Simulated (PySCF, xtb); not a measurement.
Ga(H)2(OH)(SH2) (GaH₅OS), SMILES S.[OH][GaH2] (of its parts, which are bonded in the computed structure), neutral, multiplicity 1.

Harmonic wavenumbers (cm⁻¹) from GFN2-xTB run with xtb 6.7.1 at its own minimum, in rising order: 110, 156, 185, 261, 332, 374, 412, 430, 456, 539, 563, 722, 1113, 1728, 1748, 2400, 2406, 3713.

### Question
What does B3LYP-D3(BJ)/def2-SVP run with PySCF 2.14.0 give at its own minimum? (The exact figures need the calculation; the answer reports its results.)

### Answer
109, 124, 171, 294, 353, 389, 475, 496, 639, 656, 739, 814, 1202, 1949, 1974, 2621, 2688, 3846. Paired by order, the mean absolute difference is 110 cm⁻¹ and the zero-point energies are 25.2 and 27.9 kcal/mol.
